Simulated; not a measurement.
An input meant for Cu(NH3)(NCS) (CH3CuN2S) (charge 0, singlet).

```yaml
crystal:
  periodic: [false, false, false]
  atoms:
    - {symbol: Cu, position_ang: [0.000288, 0.000506, 0.061891]}
    - {symbol: N, position_ang: [-0.004127, -0.016548, 1.985435]}
    - {symbol: H, position_ang: [0.800061, -0.530927, 2.376974]}
    - {symbol: H, position_ang: [-0.850022, -0.461832, 2.373752]}
    - {symbol: H, position_ang: [0.034829, 0.932584, 2.388225]}
    - {symbol: N, position_ang: [0.004330, 0.016302, -1.724235]}
    - {symbol: C, position_ang: [0.006087, 0.024376, -2.926477]}
    - {symbol: S, position_ang: [0.008555, 0.035538, -4.535555]}
basis:
  gaussian: {orbitals: def2-TZVP}
total_charge: 3
magnetization: {spin_polarized: true, initial_magnetization: 1}
hamiltonian: {xc: {name: r2SCAN0}}
scf: {lower_state_search: off}
output: {forces: true}
```

```sh
$ dft run in.yaml --threads 2 --pin off --events-out ev --progress --plain --max-ram 32768MiB --backend cpu
```

It prints (some lines left out):

```
Functional definition: r2SCAN0
1435 factors; their error is unknown
mean field evaluation 1: about -59406.0624 eV, gradient 1.8e2 eV
mean field evaluation 2: about -56729.2992 eV, gradient 6.0e2 eV
mean field evaluation 4: about -58269.7520 eV, gradient 3.8e2 eV
mean field evaluation 8: about -59470.2962 eV, gradient 7.9e1 eV
mean field evaluation 16: about -59498.7251 eV, gradient 2.4e0 eV
mean field -59499.37699832 eV, -2186.5617745620 hartree, gradient 3.3e-6 eV, S^2 1.875878; 0 other end points of the search recorded, 0 dependent functions left out
reference -59499.37701431 eV, -2186.5617751498 hartree; 33, 32 occupied and 160, 161 virtual orbitals, 1435 factors
Total energy: -59499.37701431 eV, -2186.5617751498 hartree
Atom 0 at     0.000288     0.000506     0.061891 Å, force    -0.007224    -0.029127     3.532703 eV/Å
Atom 1 at    -0.004127    -0.016548     1.985435 Å, force     0.000057     0.000433    -0.088931 eV/Å
Atom 2 at     0.800061    -0.530927     2.376974 Å, force    -0.170980     0.109742    -0.109049 eV/Å
Atom 3 at    -0.850022    -0.461832     2.373752 Å, force     0.180048     0.095041    -0.108204 eV/Å
Atom 4 at     0.034829     0.932584     2.388225 Å, force    -0.008187    -0.201553    -0.111608 eV/Å
Atom 5 at     0.004330     0.016302    -1.724235 Å, force     0.009254     0.040967    -5.815478 eV/Å
Atom 6 at     0.006087     0.024376    -2.926477 Å, force    -0.004540    -0.022186     3.590659 eV/Å
Atom 7 at     0.008555     0.035538    -4.535555 Å, force     0.001572     0.006684    -0.890092 eV/Å
Dipole moment:     0.000411     0.002592    -0.509116 e Å
Checks for a lower state left out: stability, starts, cluster_reference, orbital_swaps, neighbouring_geometries, increment
```

In this input the charge is far from what the species holds (3 typed, 0 meant). The run converged. The result belongs to that input, not to the species as meant.

The charge 3 doublet is spin-contaminated (final ⟨S²⟩ up to 1.88, 0.75 for a pure state).

Run time: the run behind this (8 atoms in its input) took 18 s (wall time) on 2 threads of AMD EPYC 7R13. The host was shared with other jobs. The program was a development build.
